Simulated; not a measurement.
Results of a calculation; reference values are marked as such.
Ac V, configuration [Hg] 6p5 (the NIST ground configuration). Code: a radial shooting solver on a logarithmic mesh with Libxc functionals. Model: scalar-relativistic Kohn-Sham, r2SCAN, spin-polarised, spherical densities, finite nucleus; open shells are filled with parallel spins first (spin-orbit coupling, left out, can overturn this in heavy ions); meta-GGA in the generalised Kohn-Sham scheme; Fermi nuclear charge, rms radius 5.6697 fm.

Unscreened Slater integrals over Kohn-Sham orbitals (hartree). They are taken over the spin-up orbitals.

integral,value
"F0(6p,6p)",0.48144
"F2(6p,6p)",0.26610
"F0(6p,6s)",0.51772
"G1(6p,6s)",0.33143
"F0(6p,5d)",0.58160
"F2(6p,5d)",0.20072
"G1(6p,5d)",0.063753
"G3(6p,5d)",0.060140
"F0(6s,6s)",0.56897
"F0(6s,5d)",0.66767
"G2(6s,5d)",0.12022
"F0(5d,5d)",0.93808
"F2(5d,5d)",0.49740
"F4(5d,5d)",0.33778

Derived for the open shells (J is the average intra-shell exchange parameter used in DFT+U). 6p: J = F2/5 = 0.05322 hartree.

Cost: the run behind this needed 0.27 s on one thread (processor not recorded).
